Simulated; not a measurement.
C₁₂H₁₄CrN₂O₄S₂, that is trans-[Cr(NCS)2(acac)2]- with one electron fewer. The state is a triplet with charge 0. Geometry PBE-D4/def2-SVP, that of the charge -1 quartet; atoms count from 1.

```xyz
35

Cr   -0.001   -0.003   -0.002
N     0.116   -1.114   -1.618
C     0.204   -1.785   -2.605
S     0.321   -2.697   -3.942
N    -0.116    1.109    1.613
C    -0.194    1.789    2.594
S    -0.299    2.712    3.925
O    -0.365   -1.613    1.079
C    -1.510   -2.111    1.338
C    -1.480   -3.362    2.194
C    -2.750   -1.594    0.898
C    -2.885   -0.438    0.096
C    -4.266    0.030   -0.317
O    -1.925    0.282   -0.334
H    -2.490   -3.756    2.413
H    -0.885   -4.142    1.675
H    -0.956   -3.139    3.145
H    -3.665   -2.124    1.198
H    -5.073   -0.624    0.063
H    -4.318    0.076   -1.424
H    -4.425    1.064    0.054
O     0.363    1.607   -1.084
C     1.508    2.106   -1.341
C     1.479    3.354   -2.200
C     2.748    1.594   -0.895
C     2.883    0.438   -0.093
C     4.263   -0.024    0.330
O     1.923   -0.287    0.331
H     2.487    3.762   -2.401
H     0.978    3.121   -3.162
H     0.862    4.127   -1.697
H     3.662    2.126   -1.191
H     5.072    0.617   -0.069
H     4.417   -1.068   -0.010
H     4.318   -0.036    1.438
```

Single mean-field runs in def2-TZVP are fitted with def2-universal-jkfit. The charge 0 triplet is spin-contaminated (final ⟨S²⟩ up to 2.69, 2.00 for a pure state).

(1) Estimate the Mulliken populations of the heavy atoms from the PBE0/def2-TZVP orbitals of the program.

(2) Where does the spin sit?

(3) And the Mayer bond orders between heavy atoms (over 0.3)?

Results:

(1) 
```json
{"atom": "Cr1", "charge (e)": "0.04", "spin (α − β)": "3.01", "d electrons": "4.36"}
{"atom": "N2", "charge (e)": "0.09", "spin (α − β)": "-0.26", "d electrons": "–"}
{"atom": "C3", "charge (e)": "0.06", "spin (α − β)": "0.11", "d electrons": "–"}
{"atom": "S4", "charge (e)": "-0.13", "spin (α − β)": "-0.28", "d electrons": "–"}
{"atom": "N5", "charge (e)": "0.09", "spin (α − β)": "-0.26", "d electrons": "–"}
{"atom": "C6", "charge (e)": "0.06", "spin (α − β)": "0.11", "d electrons": "–"}
{"atom": "S7", "charge (e)": "-0.14", "spin (α − β)": "-0.28", "d electrons": "–"}
{"atom": "O8", "charge (e)": "-0.34", "spin (α − β)": "-0.05", "d electrons": "–"}
{"atom": "C9", "charge (e)": "0.44", "spin (α − β)": "0.01", "d electrons": "–"}
{"atom": "C10", "charge (e)": "-0.39", "spin (α − β)": "0.00", "d electrons": "–"}
{"atom": "C11", "charge (e)": "-0.46", "spin (α − β)": "-0.02", "d electrons": "–"}
{"atom": "C12", "charge (e)": "0.44", "spin (α − β)": "0.01", "d electrons": "–"}
{"atom": "C13", "charge (e)": "-0.39", "spin (α − β)": "0.00", "d electrons": "–"}
{"atom": "O14", "charge (e)": "-0.34", "spin (α − β)": "-0.05", "d electrons": "–"}
{"atom": "O22", "charge (e)": "-0.34", "spin (α − β)": "-0.05", "d electrons": "–"}
{"atom": "C23", "charge (e)": "0.44", "spin (α − β)": "0.01", "d electrons": "–"}
{"atom": "C24", "charge (e)": "-0.39", "spin (α − β)": "0.00", "d electrons": "–"}
{"atom": "C25", "charge (e)": "-0.46", "spin (α − β)": "-0.02", "d electrons": "–"}
{"atom": "C26", "charge (e)": "0.44", "spin (α − β)": "0.01", "d electrons": "–"}
{"atom": "C27", "charge (e)": "-0.39", "spin (α − β)": "0.00", "d electrons": "–"}
{"atom": "O28", "charge (e)": "-0.34", "spin (α − β)": "-0.05", "d electrons": "–"}
```
Mulliken values depend strongly on the basis.

(2) Summed by element: Cr 3.01, N -0.52, C 0.23, S -0.55, O -0.18, H 0.01, of 2 unpaired in all. Largest on single atoms: Cr1 3.01, S4 -0.28, S7 -0.28.

(3) Cr1–N2 0.77 (1.96 Å); Cr1–N5 0.77 (1.96 Å); Cr1–O8 0.71 (1.97 Å); Cr1–O14 0.71 (1.97 Å); Cr1–O22 0.71 (1.97 Å); Cr1–O28 0.71 (1.97 Å); N2–C3 2.27 (1.20 Å); C3–S4 1.79 (1.62 Å); N5–C6 2.27 (1.20 Å); C6–S7 1.79 (1.62 Å); O8–C9 1.35 (1.27 Å); C9–C10 0.98 (1.52 Å); C9–C11 1.37 (1.41 Å); C11–C12 1.37 (1.41 Å); C12–C13 0.98 (1.52 Å); C12–O14 1.35 (1.27 Å); O22–C23 1.35 (1.27 Å); C23–C24 0.98 (1.52 Å); C23–C25 1.37 (1.41 Å); C25–C26 1.37 (1.41 Å); C26–C27 0.98 (1.52 Å); C26–O28 1.35 (1.27 Å).
